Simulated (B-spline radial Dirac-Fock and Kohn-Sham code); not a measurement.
**Subshell photoionisation cross sections of Cf³⁺ against photon energy**

System: californium as Cf³⁺ in the configuration [Rn] 5f9.

These are calculated numbers from a radial finite-basis atomic code; the model is Dirac-Hartree-Slater photoionisation with all multipoles and Dirac-Fock thresholds. Values are in kb; a dash marks an energy below the computed threshold. Values for outer subshells far above threshold carry numerical ripple of a few per cent.

```csv
hν (eV),1s,2s,2p1/2,4p1/2,4d3/2
2984.4,–,–,–,12.9,59.9
3070,–,–,–,12.6,56.7
3360,–,–,–,11.6,47.5
15000,–,–,–,1.13,1.00
17479.3,–,–,–,0.831,0.627
30000,–,2.93,5.23,0.255,0.108
43400,–,1.47,2.06,0.107,0.0306
46800,–,1.27,1.69,0.0892,0.0235
80000,–,0.411,0.400,0.0230,0.00348
97200,–,0.266,0.234,0.0138,0.00172
```

At 97200 eV the multipoles beyond E1 give 5.8 % of 2s, 25.2 % of 2p1/2, 23.6 % of 4p1/2, 49.5 % of 4d3/2.
